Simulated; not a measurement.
The gradient vanishes at this geometry of [ClF2]− (point group C2v).

```xyz
3

Cl     0.0000     0.0000    -1.1064
F      1.2468     0.0000     0.5532
F     -1.2468     0.0000     0.5532
```
Charge -1, spin multiplicity 1.

Question: Minimum or saddle, according to PBE/def2-TZVPD, restricted?

Answer: First-order saddle, 324i cm⁻¹. Modes (cm⁻¹): 324i, 279, 386. The lowest imaginary mode moves mainly F2, F3, Cl1. Stepping along it and relaxing lowers the energy by 9.40 kcal/mol: it ends as a complex of ClF + F (closest contact Cl1···F3 3.0 Å, total charge -1), SMILES FCl.[F-], and the point group is then Cs (minimum of the loosely bound pieces). Another start of this set ends 45.6 kcal/mol lower than the final point (linear; D∞h). At the end point: Which piece holds the charge is not read from the run. At the end point: Distances between the pieces and their soft modes are only loosely converged.
